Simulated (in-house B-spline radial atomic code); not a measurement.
One electron outside the 1s2 core: Np⁹⁰⁺

Computed with an all-electron radial atomic-structure program (B-spline basis), no-pair Dirac-Coulomb Hamiltonian, finite nucleus. Rungs: frozen-core Dirac-Hartree-Fock (DHF); Brueckner orbitals from the second-order correlation potential; the same with the Coulomb interaction screened by the core and the hole-particle interaction summed; Breit and QED terms from differences of relaxed Dirac-Fock atoms, where computed. Partial waves beyond l = 6 are extrapolated. The tables show a selection of states; those near core-excited levels, with erratic corrections or far from their DHF start are never shown.

Command:
```bash
python run_mb.py task.json out
```
Settings (nuclear radius in fm, box in bohr, cutoff in hartree):
```
basis_form          2
Z                   93
core_configuration  1s2
rms_radius          5.74355
mass_number         237
speed_of_light      137.036
box_radius          2.321
lmax                6
intervals           56
virtual_cutoff      17298.0
```

Time taken, with all properties: 10 s on 1 thread of Intel(R) Xeon(R) Platinum 8488C, with other jobs on the host.

Removal energies (eV):

```tsv
state	DHF	second order	screened	Breit + QED	final
2s1/2	33807.4	33807.6	33807.6	-86	33721.7
2p1/2	33514.5	33515.3	33515.3	-80.7	33434.5
2p3/2	29055.8	29056.1	29056.1	-27.7	29028.5
3s1/2	14437.5	14437.6	14437.6	-24.7	14412.9
3p1/2	14359.8	14360	14360	-22	14338
3p3/2	13029.7	13029.8	13029.8	-8.75	13021
3d3/2	13009.1	13009.2	13009.2	-0.757	13008.4
3d5/2	12676.6	12676.7	12676.7	-0.935	12675.7
4s1/2	7893.68	7893.71	7893.71	-	-
4p1/2	7862.77	7862.85	7862.85	-	-
4p3/2	7308.8	7308.83	7308.83	-	-
4d3/2	7300.08	?	?	?	?
4f5/2	7158.06	?	?	?	?
4d5/2	7158.44	7158.45	7158.45	-0.467	7157.99
```

**Question.** What does correlation do to 4f5/2?

**Answer.** It adds 0.002746 eV to the removal energy in second order and 0.00276 eV with screening, giving 7158.06 eV before Breit and QED terms, which weren't computed for this state.

**Question.** What does correlation do to 4d3/2?

**Answer.** It adds 0.01716 eV to the removal energy in second order and 0.01726 eV with screening; Breit and QED add -0.46 eV, for a final 7299.63 eV.

**Question.** How does the lowest state compare with the NIST ionisation energy?

**Answer.** 2s1/2 is bound by 33721.7 eV, without recoil; NIST lists 33722.2 ± 0.7 eV (tabulated theory), a difference of -0.55 eV.
